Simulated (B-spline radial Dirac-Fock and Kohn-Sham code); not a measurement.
The computed values come from a B-spline atomic structure program: multi-electron Dirac-Fock with separately optimised hole states, Breit and Lamb-shift corrections added in first order. Electron correlation is not included.

Question: An atom or ion in its tabulated ground configuration has these computed binding energies (the last is its least bound level). Which is it?

| level | binding energy (eV) |
| --- | --- |
| 1s | 220729.8 |
| 4p1/2 | 3518.7 |
| 4d5/2 | 1889.3 |
| 4f5/2 | 1330.0 |
| 5p1/2 | 938.8 |
| 6d5/2 | 37.74 |
| 7p3/2 | 7.81 |

Answer: Og: Z = 118 with 118 electrons, [Rn] 5f14 6d10 7s2 7p6. The hydrogen-like estimate √(E/Ry) = 127.4 for the K level lies 9.4 above Z (screening lowers it, relativity raises it); the outermost level, at 7.81 eV, fixes the charge.

Question: An atom or ion in its tabulated ground configuration has these computed binding energies (the last is its least bound level). Which is it?

```
level  binding energy (eV)
   L1              38536.9
   L2              37482.6
   M2              12490.8
   M3              10335.4
   N1               5916.4
   N3               4979.1
 N4,5               4571.5
```

Answer: Hs⁶⁴⁺: Z = 108 with 44 electrons, [Kr] 4d8.

Question: Identify the element and charge state from the binding energies below (tabulated ground configuration; the least bound level is included).

| level | binding energy (eV) |
| --- | --- |
| 1s | 40909.3 |
| 2s | 7020.3 |
| 3s | 1889.0 |
| 3p3/2 | 1635.5 |
| 3d5/2 | 1333.8 |
| 4p3/2 | 610.6 |
| 4d | 505.4 |

Answer: Ce¹⁸⁺: Z = 58 with 40 electrons, [Kr] 4d4. The hydrogen-like estimate √(E/Ry) = 54.8 for the K level lies 3.2 below Z (screening lowers it, relativity raises it); the outermost level, at 505.4 eV, fixes the charge.

Question: An atom or ion in its tabulated ground configuration has these computed binding energies (the last is its least bound level). Which is it?

```
level  binding energy (eV)
   L2              37019.2
   L3              30751.9
   M1              15436.3
```

Answer: Md⁹⁰⁺: Z = 101 with 11 electrons, [Ne] 3s1.
